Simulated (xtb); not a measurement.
C4H9O2, charge -1, singlet, geometry from GFN2-xTB (a state made from the parent by changing its charge); GFN2-xTB in xtb 6.7.1.

The xtb input:
```
$ xtb mol.xyz --gfn 2 --chrg -1 --grad --json

# file mol.xyz
15

C      2.42664565    -0.55257009    -0.30508254
O      1.06541414    -0.36120868    -0.50203608
C      0.39338866     0.00156875     0.69106986
C     -1.14032981     0.40046545     0.45200623
C     -1.74360982    -0.74319114    -0.43897456
O     -1.33277286     1.60745776     0.03656163
H      2.92093775     0.36173592     0.06249233
H      2.86549308    -0.83260747    -1.26555731
H      2.62522977    -1.35617400     0.42692659
H      0.88997399     0.87396014     1.14248433
H      0.46408944    -0.84037307     1.40885649
H     -1.57809486     0.19558387     1.51667005
H     -2.81543487    -0.58230066    -0.54611754
H     -1.28103339    -0.70234536    -1.42107911
H     -1.56885908    -1.72510983     0.00500560
```

The log (banner, timings and long lists left out):

```
   ID    Z sym.   atoms
    1    6 C      1, 3-5
    2    8 O      2, 6
    3    1 H      7-15

           -------------------------------------------------
          |                Calculation Setup                |
           -------------------------------------------------

           -------------------------------------------------
          |                 G F N 2 - x T B                 |
           -------------------------------------------------

          ...................................................
          :                      SETUP                      :
          :.................................................:
          :  # basis functions                  33          :
          :  # atomic orbitals                  33          :
          :  # shells                           21          :
          :  # electrons                        38          :
          :  max. iterations                   250          :
          :  Hamiltonian                  GFN2-xTB          :
          :  restarted?                      false          :
          :  GBSA solvation                  false          :
          :  PC potential                    false          :
          :  electronic temp.          300.0000000     K    :
          :  accuracy                    1.0000000          :
          :  -> integral cutoff          0.2500000E+02      :
          :  -> integral neglect         0.1000000E-07      :
          :  -> SCF convergence          0.1000000E-05 Eh   :
          :  -> wf. convergence          0.1000000E-03 e    :
          :  Broyden damping             0.4000000          :
          :  net charge                         -1          :
          :  unpaired electrons                  0          :
          ...................................................

 iter      E             dE          RMSdq      gap      omega  full diag
   1    -21.5003388 -0.215003E+02  0.473E+00   11.00       0.0  T
   2    -21.6163133 -0.115974E+00  0.222E+00    8.79       1.0  T
   3    -21.6188481 -0.253483E-02  0.115E+00    8.21       1.0  T
   4    -21.6192417 -0.393606E-03  0.253E-01    7.83       1.0  T
   5    -21.6193476 -0.105822E-03  0.104E-01    7.98       1.0  T
   6    -21.6193723 -0.247251E-04  0.387E-02    8.02       1.0  T
   7    -21.6193743 -0.197437E-05  0.105E-02    8.01       2.5  T
   8    -21.6193746 -0.339237E-06  0.371E-03    8.02       7.0  T
   9    -21.6193746 -0.160183E-07  0.140E-03    8.02      18.5  T
[...]
         :: total energy             -21.429012469314 Eh    ::
[...]
    15   1 H        0.924    -0.026     3.559     2.950

 Mol. C6AA /au·bohr⁶  :       1973.735710
 Mol. C8AA /au·bohr⁸  :      39298.198041
 Mol. α(0) /au        :         65.143348

Wiberg/Mayer (AO) data.
largest (>0.10) Wiberg bond orders for each atom

 ---------------------------------------------------------------------------
     #   Z sym  total        # sym  WBO       # sym  WBO       # sym  WBO
 ---------------------------------------------------------------------------
     1   6 C    3.976 --     2 O    1.025     8 H    0.981     7 H    0.972
                             9 H    0.972
     2   8 O    2.075 --     1 C    1.025     3 C    0.959
     3   6 C    3.893 --    10 H    0.973    11 H    0.969     2 O    0.959
                             4 C    0.874
     4   6 C    3.972 --     6 O    1.259     5 C    0.931    12 H    0.891
                             3 C    0.874
     5   6 C    3.986 --    13 H    0.991    14 H    0.990    15 H    0.990
                             4 C    0.931
     6   8 O    1.492 --     4 C    1.259
     7   1 H    1.000 --     1 C    0.972
     8   1 H    0.999 --     1 C    0.981
     9   1 H    1.000 --     1 C    0.972
    10   1 H    1.000 --     3 C    0.973
    11   1 H    0.998 --     3 C    0.969
    12   1 H    0.982 --     4 C    0.891
    13   1 H    1.000 --     5 C    0.991
    14   1 H    1.000 --     5 C    0.990
    15   1 H    0.999 --     5 C    0.990
 ---------------------------------------------------------------------------

Topologies differ in total number of bonds
Writing topology from bond orders to xtbtopo.mol

molecular dipole:
                 x           y           z       tot (Debye)
 q only:        2.007      -1.741      -0.068
   full:        2.309      -2.189       0.203       8.103
molecular quadrupole (traceless):
                xx          xy          yy          xz          yz          zz
 q only:       -1.040       7.174      -3.990       1.093      -0.218       5.030
  q+dip:       -0.740       9.378      -5.196       1.523      -0.498       5.936
   full:       -0.276       9.079      -5.500       1.422      -0.392       5.777

           -------------------------------------------------
          | TOTAL ENERGY              -21.429012469314 Eh   |
          | GRADIENT NORM               0.000092135938 Eh/α |
          | HOMO-LUMO GAP               8.016384545511 eV   |
           -------------------------------------------------

normal termination of xtb
```
